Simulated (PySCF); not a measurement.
sulfur monoxide (OS), triplet, at a GFN2-xTB geometry.

Here is a job for PySCF.
```python
from pyscf import gto, scf, mcscf
import numpy

mol = gto.Mole()
mol.atom = '''
    O    -0.00000000   -0.00000000   -0.97801093
    S     0.00000000    0.00000000    0.48900547
'''
mol.basis = 'def2-svp'
mol.spin = 2
mol.verbose = 3
mol.build()

mf = scf.ROHF(mol)
mf.kernel()
mc = mcscf.CASSCF(mf, 7, 6)
mc.fix_spin_(ss=2.0)
mc = mc.newton()
mc.kernel()
occ = numpy.linalg.eigvalsh(mc.fcisolver.make_rdm1(mc.ci, mc.ncas, mc.nelecas))[::-1]
ss = mc.fcisolver.spin_square(mc.ci, mc.ncas, mc.nelecas)[0]
print('natural occupations', occ.round(4), ' <S^2>', round(ss, 4))
```

Q: What does this run give for the nuclear repulsion energy, SCF-reference dipole moment, number of basis functions, natural occupations of the active orbitals?

A: 
The nuclear repulsion energy is 46.1717 Eh and the SCF-reference dipole moment is 2.32 D. The number of basis functions is 32 and the natural occupations of the active orbitals is 1.96, 1.96, 1.02, 1.02, 0.01, 0.01, 0.00.

These values belong to the state on which the SCF converged, which isn't shown to be the lowest.
